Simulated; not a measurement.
Reaction (hydrogenolysis of the Si–C bond): `CBC[SiH2]O` + H₂ → `O[SiH3]` + `CBC`

Isolated molecules relaxed with PBE0-D4/def2-TZVP; ΔE leaves out vibrations. CCSD(T)/CBS is the MP2 limit (def2-TZVPP, def2-QZVPP) plus CCSD(T) − MP2 in def2-TZVPP, frozen cores. This one scheme is used for every species. DFT in def2-TZVPP. B3LYP here is the variant with VWN-RPA as its local correlation; programs differ in this. HSE06 is defined as in plane-wave codes. One conformer a species, not always the lowest.

`CBC[SiH2]O`:

```xyz
14

C     0.839    2.009   -0.494
B     1.027    0.472   -0.675
C     0.635   -0.564    0.403
Si   -1.140   -1.106    0.192
O    -1.433   -2.191    1.400
H     0.251    2.424   -1.322
H     1.817    2.500   -0.580
H     0.384    2.316    0.450
H     1.462    0.076   -1.725
H     0.671   -0.163    1.423
H     1.208   -1.496    0.348
H    -2.064    0.059    0.298
H    -1.359   -1.736   -1.140
H    -2.299   -2.600    1.425
```

H₂:

Z-matrix (Å, degrees):
```
H
H 1 0.746
```

`O[SiH3]`:

Cartesian coordinates in Å:
```
O -0.573 -0.760 -0.858
Si 0.100 0.348 0.159
H -0.417 -1.687 -0.676
H -0.390 0.182 1.555
H -0.304 1.674 -0.361
H 1.585 0.244 0.180
```

`CBC`:

Cartesian coordinates in Å:
```
C 0.155 1.129 0.782
B -0.427 0.198 -0.323
C 0.093 -1.245 -0.592
H -0.571 1.093 1.610
H 0.201 2.181 0.490
H 1.118 0.814 1.192
H -1.325 0.617 -1.007
H -0.691 -1.951 -0.876
H 0.707 -1.672 0.205
H 0.740 -1.163 -1.481
```

```json
{"level": "PBE-D4", "ΔE (kJ/mol)": "4.3", "difference from CCSD(T)/CBS": "2.9"}
{"level": "revPBE-D4", "ΔE (kJ/mol)": "8.7", "difference from CCSD(T)/CBS": "7.3"}
{"level": "r2SCAN-D4", "ΔE (kJ/mol)": "3.9", "difference from CCSD(T)/CBS": "2.5"}
{"level": "B97M-V", "ΔE (kJ/mol)": "-2.7", "difference from CCSD(T)/CBS": "-4.1"}
{"level": "PBE0-D4", "ΔE (kJ/mol)": "1.2", "difference from CCSD(T)/CBS": "-0.2"}
{"level": "B3LYP-D4", "ΔE (kJ/mol)": "-2.4", "difference from CCSD(T)/CBS": "-3.8"}
{"level": "r2SCANh-D4", "ΔE (kJ/mol)": "2.8", "difference from CCSD(T)/CBS": "1.4"}
{"level": "r2SCAN0-D4", "ΔE (kJ/mol)": "1.2", "difference from CCSD(T)/CBS": "-0.2"}
{"level": "HSE06-D4", "ΔE (kJ/mol)": "1.0", "difference from CCSD(T)/CBS": "-0.4"}
{"level": "BHLYP-D4", "ΔE (kJ/mol)": "-6.7", "difference from CCSD(T)/CBS": "-8.1"}
{"level": "CAM-B3LYP-D4", "ΔE (kJ/mol)": "-6.0", "difference from CCSD(T)/CBS": "-7.4"}
{"level": "ωB97X-V", "ΔE (kJ/mol)": "-2.7", "difference from CCSD(T)/CBS": "-4.1"}
{"level": "ωB97M-V", "ΔE (kJ/mol)": "0.8", "difference from CCSD(T)/CBS": "-0.6"}
{"level": "B2PLYP", "ΔE (kJ/mol)": "-7.9", "difference from CCSD(T)/CBS": "-9.3"}
{"level": "PBE-QIDH", "ΔE (kJ/mol)": "-1.2", "difference from CCSD(T)/CBS": "-2.6"}
{"level": "PBE", "ΔE (kJ/mol)": "-3.7", "difference from CCSD(T)/CBS": "-5.1"}
{"level": "r2SCAN", "ΔE (kJ/mol)": "1.6", "difference from CCSD(T)/CBS": "0.2"}
{"level": "PBE0", "ΔE (kJ/mol)": "-5.9", "difference from CCSD(T)/CBS": "-7.3"}
{"level": "B3LYP", "ΔE (kJ/mol)": "-15.0", "difference from CCSD(T)/CBS": "-16.4"}
{"level": "r2SCAN0", "ΔE (kJ/mol)": "-1.5", "difference from CCSD(T)/CBS": "-2.9"}
{"level": "HSE06", "ΔE (kJ/mol)": "-5.8", "difference from CCSD(T)/CBS": "-7.2"}
{"level": "BHLYP", "ΔE (kJ/mol)": "-17.4", "difference from CCSD(T)/CBS": "-18.8"}
{"level": "CAM-B3LYP", "ΔE (kJ/mol)": "-13.4", "difference from CCSD(T)/CBS": "-14.8"}
{"level": "LC-ωPBE", "ΔE (kJ/mol)": "-5.9", "difference from CCSD(T)/CBS": "-7.3"}
{"level": "RPA@PBE/def2-TZVPP", "ΔE (kJ/mol)": "-3.1", "difference from CCSD(T)/CBS": "-4.5"}
{"level": "HF/def2-SVP", "ΔE (kJ/mol)": "-35.2", "difference from CCSD(T)/CBS": "-36.6"}
{"level": "MP2/def2-SVP", "ΔE (kJ/mol)": "-5.4", "difference from CCSD(T)/CBS": "-6.8"}
{"level": "CCSD/def2-SVP", "ΔE (kJ/mol)": "-15.8", "difference from CCSD(T)/CBS": "-17.2"}
{"level": "CCSD(T)/def2-SVP", "ΔE (kJ/mol)": "-11.8", "difference from CCSD(T)/CBS": "-13.2"}
{"level": "HF/def2-TZVPP", "ΔE (kJ/mol)": "-29.7", "difference from CCSD(T)/CBS": "-31.1"}
{"level": "MP2/def2-TZVPP", "ΔE (kJ/mol)": "5.4", "difference from CCSD(T)/CBS": "4.0"}
{"level": "SCS-MP2/def2-TZVPP", "ΔE (kJ/mol)": "-3.0", "difference from CCSD(T)/CBS": "-4.4"}
{"level": "CCSD/def2-TZVPP", "ΔE (kJ/mol)": "-6.3", "difference from CCSD(T)/CBS": "-7.7"}
{"level": "CCSD(T)/def2-TZVPP", "ΔE (kJ/mol)": "-0.9", "difference from CCSD(T)/CBS": "-2.3"}
{"level": "HF/def2-QZVPP", "ΔE (kJ/mol)": "-29.6", "difference from CCSD(T)/CBS": "-31.0"}
{"level": "MP2/def2-QZVPP", "ΔE (kJ/mol)": "6.8", "difference from CCSD(T)/CBS": "5.4"}
{"level": "SCS-MP2/def2-QZVPP", "ΔE (kJ/mol)": "-1.7", "difference from CCSD(T)/CBS": "-3.1"}
{"level": "HF/CBS(def2)", "ΔE (kJ/mol)": "-29.5", "difference from CCSD(T)/CBS": "-30.9"}
{"level": "MP2/CBS(def2)", "ΔE (kJ/mol)": "7.7", "difference from CCSD(T)/CBS": "6.3"}
{"level": "CCSD/CBS(def2)", "ΔE (kJ/mol)": "-4.0", "difference from CCSD(T)/CBS": "-5.4"}
{"level": "CCSD(T)/CBS", "ΔE (kJ/mol)": "1.4", "difference from CCSD(T)/CBS": "0"}
```

**Question.** What do rigid-rotor, harmonic-oscillator terms from PBE0-D4/def2-TZVP frequencies (298.15 K, 1 bar) make of the CCSD(T)/CBS value? (Best estimate.)

**Answer.** Computed: ΔZPE = +14.7 kJ/mol, ΔH = +11.6 kJ/mol, ΔS = 32 J/(mol·K), ΔG = +2.2 kJ/mol. Modes under 50 cm⁻¹ make the entropy rough.

Largest T1 diagnostic among the species: 0.011.

From r2SCAN to r2SCAN0 (25 % exact exchange), in def2-TZVPP and without D4, ΔE moves by −3.1 kJ/mol. At CCSD(T), def2-SVP lies −13.2 kJ/mol from the extrapolated value and def2-TZVPP −2.3 kJ/mol. Leaving LDA and LC-ωPBE aside and taking each functional with its dispersion term where it has one, the values spread over 16.6 kJ/mol, from B2PLYP to revPBE-D4. LDA lies +9.1 kJ/mol from PBE without D4.

CCSD(T)/CBS has its own doubt, a few kJ/mol and more with outer-core shells, so smaller differences from it don't rank the levels.

Wall-clock times of runs on species here (2 to 14 atoms): CCSD(T)/def2-QZVPP single point, 0.15 s on 2 threads; PBE0-D4/def2-TZVPP single point (4 runs), 0.05 to 4.8 s each on 2 to 4 threads; r2SCAN-D4/def2-TZVPP single point (4 runs), 0.2 to 6 s each on 2 to 4 threads; LC-wPBE/def2-TZVPP single point, 4 s on 4 threads; wB97M-V/def2-TZVPP single point (4 runs), 0.15 to 14 s each on 2 to 4 threads; PBE0-D4/def2-TZVP vibrational analysis (4 runs), 0.15 s to 3 min each on 2 to 4 threads. The processor was virtual AMD Turin (where recorded). Some hosts were shared, and the program was a development build.
